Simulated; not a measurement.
The numbers below are computed, except where a source is named.
The uranium ion U27+, 65 electrons, occupied as [Kr] 4d10 4f13.5 5s2 5p3 5f0.5 (fractional occupations, a model configuration). Level of theory: scalar-relativistic Kohn-Sham, r2SCAN, spin-unpolarised, spherical densities, finite nucleus; meta-GGA in the generalised Kohn-Sham scheme; Fermi nuclear charge, rms radius 5.8571 fm (a radial shooting solver on a logarithmic mesh with Libxc functionals). Some entries of the table are withheld. Estimate them.

orbital,occ.,eigenvalue (eV),r(max) (bohr),<1/r> (bohr^-1)
1s,2,-116795.7,0.008129,122.6
2s,2,-22474.31,0.04829,28.92
2p,6,-18806.56,0.04126,24.16
3s,2,-6224.708,0.1365,10.68
3p,6,-5201.801,0.1392,9.342
3d,10,-4311.898,0.1139,8.660
4s,2,-2108.232,0.3033,4.686
4p,6,-1769.611,(1),(2)
4d,10,-1427.481,0.3255,3.760
4f,13.5,-1067.723,0.2814,3.442
5s,2,-946.0021,(3),2.281
5p,3,-825.5524,(4),2.047
5f,0.5,-558.0251,0.7666,1.640

Answer. 
(1) 4p r(max) (bohr): 0.3233
(2) 4p <1/r> (bohr^-1): 4.143
(3) 5s r(max) (bohr): 0.6092
(4) 5p r(max) (bohr): 0.6625

The calculation behind this took 0.14 s on one thread (processor not recorded).
